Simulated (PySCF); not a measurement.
Compound: Te(eta1-allyl)2, C6H10Te.
Cartesian coordinates in Å at the PBE0-D3(BJ)/def2-SVP level; atoms count from 1:
```
atom  x, y, z in Å
Te1    0.0104   -0.0897   -0.9686
C2     1.5890    0.2952    0.4949
C3     2.8986   -0.0927   -0.0836
C4     3.8205    0.7674   -0.5268
H5     1.3254   -0.3213    1.3666
H6     1.5500    1.3585    0.7667
H7     3.0866   -1.1699   -0.1711
H8     3.6655    1.8499   -0.4723
H9     4.7617    0.4188   -0.9585
C10   -1.5913   -0.2668    0.5101
C11   -2.8873    0.0862   -0.1189
C12   -3.8363   -0.7930   -0.4544
H13   -1.3154    0.4371    1.3089
H14   -1.5834   -1.2927    0.9018
H15   -3.0407    1.1492   -0.3421
H16   -3.7155   -1.8642   -0.2622
H17   -4.7663   -0.4726   -0.9303
```

Theory: PBE0-D3(BJ)/def2-SVP geometry optimisation, gas phase, def2 core potentials past Kr in PySCF 2.14.0.

Question: Which atoms are bound to Te1, and at what distances?

Answer: 2 atoms: C2 2.187 Å, C10 2.187 Å. The nearest atom not counted as bound is H13, at 2.69 Å (others tie with it).

Question: What is the shape at Te1?

Answer: Bent: angle 95.2°.

Question: What are the other bond lengths?

Answer: C2–C3, C10–C11 1.483 Å; C2–H5 and 3 like bonds 1.099 Å; C3–C4, C11–C12 1.336 Å; C3–H7, C11–H15 1.097 Å; C4–H8, C12–H16 1.095 Å; C4–H9 1.093 Å; C12–H17 1.093 Å.

Question: Give some angles away from the centre.

Answer: Te1–C2–C3 109.3°, C2–C3–C4 124.8°.

Question: What are the rotational constants (commonest isotopes, rigid rotor)?

Answer: A = 5963, B = 678.7, C = 638.6 MHz: a near-prolate asymmetric top.

Point group: near C2, missed by 0.10 Å at most; the miss may be what the optimiser left on a soft mode. Charge 0, singlet. Not checked by PBE0-D3(BJ)/def2-SVP frequencies.

One conformer stands for the species.

The PBE0-D3(BJ)/def2-SVP geometry optimisation behind this (17 atoms in its input) took 4.6 min on one thread of Arm Neoverse N1, with a peak memory of 0.59 GiB. The host was shared, so the time is rough.
